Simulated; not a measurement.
The same ligand exchange along the group B, Al, In.

Computed with an electronic-structure code on PBE0-D4/def2-TZVP structures; ΔE is electronic, products minus reactants. CBS: MP2 limit from def2 TZ/QZ plus the TZ coupled-cluster correction, frozen cores. This one scheme is used for every species. Elements past krypton have def2 core potentials. For In outer-core shells are correlated without core-valence functions, which leaves a few kJ/mol of doubt a bond. One conformer a species, not always the lowest.

(1) Order these by ΔE at CCSD(T)/CBS, lowest first. (Best estimate.)
A. `CC[O][Al]([F])[F]` + NH₃ → `[NH2][Al]([F])[F]` + ethanol
B. `CCOB(F)F` + NH₃ → `NB(F)F` + ethanol
C. `CC[O][In]([F])[F]` + NH₃ → `[NH2][In]([F])[F]` + ethanol

Largest T1 diagnostic: 0.017, for `CC[O][In]([F])[F]`.

## Answers

(1) C (+2.3 kcal/mol), B (+5.5 kcal/mol), A (+8.8 kcal/mol).

Wall times of runs on species here: PBE0-D4/def2-TZVP vibrational analysis (8 runs), 7.5 s to 4.2 min each. They ran on 2 to 4 threads of various AMD EPYC and Arm Neoverse processors (where recorded). Some shared hosts; development build.
